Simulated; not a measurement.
The numbers below are computed, except where a source is named.
All-electron atom: Db C in [He] 2s2 2p2.

Code: a radial shooting solver on a logarithmic mesh with Libxc functionals. Model: Dirac Kohn-Sham, PBE, spin-unpolarised, spherical densities, finite nucleus; open shells fill j = l - 1/2 first; Fermi nuclear charge, rms radius 5.96 fm (estimated from 0.836 A^(1/3) + 0.57 fm).

Energy parts (Ry):
total: -39829.6494
kinetic: 62172.1631
electron-nucleus: -102947.7627
Hartree: 1274.9632
exchange-correlation: -329.0129

Orbitals (lengths in bohr, moments of r in powers of bohr; r(max) is where P^2 peaks; r(90%) holds 90 % of the orbital's charge):
| orbital | occ. | eigenvalue (Ry) | <r> | r(90%) | r(max) | small-component weight |
|---|---|---|---|---|---|---|
| 1s1/2 | 2 | -12861.78 | 0.01104 | 0.0208 | 0.006212 | 1.75e-01 |
| 2s1/2 | 2 | -3248.956 | 0.04436 | 0.0710 | 0.03853 | 4.43e-02 |
| 2p1/2 | 2 | -3211.965 | 0.03487 | 0.0601 | 0.02599 | 4.44e-02 |
| 2p3/2 | 0 | -2618.502 | 0.04633 | 0.0751 | 0.03638 | 3.59e-02 |
| 3s1/2 | 0 | -1349.537 | 0.1084 | 0.160 | 0.1043 | 1.83e-02 |
| 3p1/2 | 0 | -1337.962 | 0.09934 | 0.151 | 0.09436 | 1.83e-02 |
| 3p3/2 | 0 | -1164.691 | 0.1162 | 0.173 | 0.1119 | 1.58e-02 |

The highest occupied level is 2p1/2 at -43701 eV. The electron density at the nucleus is 1.785e+07 e/bohr^3.

Time and hardware: the run behind this took 0.06 s of wall time on one thread of Arm Neoverse N1. The host was shared with other jobs.
